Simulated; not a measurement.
The numbers below are computed, except where a source is named.
All-electron atom: neutral oxygen in [He] 2s2 2p4. Code: a radial shooting solver on a logarithmic mesh with Libxc functionals. Model: non-relativistic Kohn-Sham, TPSS, spin-polarised, spherical densities, point nucleus; open shells are filled with parallel spins first; meta-GGA in the generalised Kohn-Sham scheme.

Unscreened Slater integrals over Kohn-Sham orbitals (eV). They are taken over the spin-up orbitals.

\begin{tabular}{lr}
integral & value \\ \hline
F0(2p,2p) & 20.754 \\
F2(2p,2p) & 9.1928 \\
F0(2p,2s) & 21.318 \\
G1(2p,2s) & 12.908 \\
F0(2p,1s) & 30.318 \\
G1(2p,1s) & 3.0825 \\
F0(2s,2s) & 22.040 \\
F0(2s,1s) & 31.386 \\
G0(2s,1s) & 2.2492 \\
F0(1s,1s) & 128.54 \\
\end{tabular}

Derived for the open shells (J is the average intra-shell exchange parameter used in DFT+U). 2p: J = F2/5 = 1.839 eV; in LS coupling 1D lies 6 F2/25 = 2.206 eV above 3P.

Timing: the run behind this took 0.15 s of wall time on one thread (processor not recorded).
